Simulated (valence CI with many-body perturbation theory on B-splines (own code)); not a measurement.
The numbers below are computed, except where a source is named.
**Ac VII in three bases**

Method: valence CI with perturbative core correlation (CI+MBPT): five valence electrons over a frozen Dirac-Fock core [Xe] 4f14 5d10, a basis of 9 s, 9 p, 8 d, 6 f, 3 g, 1 h functions for each j, with the one-electron correlation potential Σ1, the two-electron term Σ2, the three-electron term Σ3, Breit, model QED; selected CI, second order for the rest, scaled by the run's own slope (own B-spline code, finite nucleus).

Against measured spectra of neutral and singly charged lanthanides and actinides this method errs by a few hundred cm⁻¹ within a configuration and by up to about 5,000 between configurations. No measured levels were compared; by estimate levels hold to about 250 cm⁻¹ or 0.2 % of their energy and the worst to 1 %, as in measured heavy ions of charge 2 to 7; those with d or f electrons hold less well. Among the levels kept, up to 920 cm⁻¹ of a level comes from second order outside the variational space, and about a tenth of that is noise between levels of different J, which matters for small intervals.

The reference run has the lowest level (6s^2 6p1/2^2 6p3/2) J=3/2 and an ionisation energy of 79.9730 eV. Its largest variational space holds 20000 state functions.

Levels are named by their leading jj configuration (3d3/2^4 stands for four electrons in 3d with j = 3/2), which in mixed levels can hold well under half, so a name can repeat and another be missing. Letters in brackets count levels of one name in rising energy.

Changed runs:
A. basis 6 s, 6 p, 5 d, 3 f, 1 g
B. basis 5 s, 5 p, 4 d, 2 f

Excitation energies of the reference run in cm⁻¹, and shifts in cm⁻¹:

```csv
Level,Reference,A,B
(6s^2 6p1/2 6p3/2^2) J=3/2,56948,-101,-388
(6s^2 6p1/2 6p3/2^2) J=5/2,65225,-29,-109
(6s^2 6p1/2 6p3/2^2) J=1/2,77829,+50,+281
(5f5/2 6s^2 6p1/2^2) J=5/2,135700,+634,+1703
(6s^2 6p3/2^3) J=3/2,136170,-48,-87
(5f7/2 6s^2 6p1/2^2) J=7/2,142942,+696,+1793
(6s^2 6p1/2^2 6d3/2) J=3/2,180643,+59,-70
(6s 6p1/2^2 6p3/2^2) J=5/2,184731,-123,-502
(5f5/2 6s^2 6p1/2 6p3/2) J=7/2 [a],189466,+446,+1272
(5f5/2 6s^2 6p1/2 6p3/2) J=5/2 [a],190822,+491,+1307
(5f5/2 6s^2 6p1/2 6p3/2) J=3/2 [a],195170,+483,+1307
(5f7/2 6s^2 6p1/2 6p3/2) J=9/2 [a],195730,+524,+1422
Ionisation energy (eV),79.9730,-0.0352,-0.1339
```

Timing: 3 timed runs behind this needed 3 to 7.2 min of wall time each, on one thread of Arm Neoverse N1. The hosts were shared with other jobs.
